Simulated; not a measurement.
Series NiX2(CO)2: LC-ωPBE/def2-TZVP single points on relaxed structures, gas phase. Binding counts from free atoms in the multiplicity of their measured ground term, without zero-point energy. Singlets are spin-restricted. Names give formal oxidation states. The structures are stationary points that may keep the symmetry of their start.

```
                    species  atoms    state          geometry  HOMO (eV)  LUMO (eV)  gap (eV)  binding per atom (eV)  lowest of the spins relaxed  point group (within 0.1 Å)
 trans-NiH2(CO)2 (C2H2NiO2)      7  singlet   PBE-D4/def2-SVP     -10.57      -0.43     10.13                   4.33  singlet, of singlet/triplet                         D2h
trans-NiMe2(CO)2 (C4H6NiO2)     13  singlet  PBE0-D4/def2-SVP      -9.54       0.05      9.59                   4.28  singlet, of singlet/triplet                           –
```

Problem. Estimate the rows for cis-Ni(CN)2(CO)2 (NiC4N2O2) (singlet, PBE0-D4/def2-SVP geometry).

Solution. 
```
                    species  atoms    state          geometry  HOMO (eV)  LUMO (eV)  gap (eV)  binding per atom (eV)  lowest of the spins relaxed  point group (within 0.1 Å)
cis-Ni(CN)2(CO)2 (NiC4N2O2)      9  singlet  PBE0-D4/def2-SVP     -11.94      -1.61     10.33                   5.37  singlet, of singlet/triplet                         C2v
```

The gap (eV) runs from 9.59 (trans-NiMe2(CO)2) to 10.33 (cis-Ni(CN)2(CO)2).

Time and hardware: 12 of the runs behind this (inputs of 7 to 13 atoms) took 5.5 to 36 s of wall time each (median 9.8 s), on 2 to 4 threads of Arm Neoverse N1 or Intel Xeon Platinum 8375C. The hosts were shared with other jobs. The program was a development build.
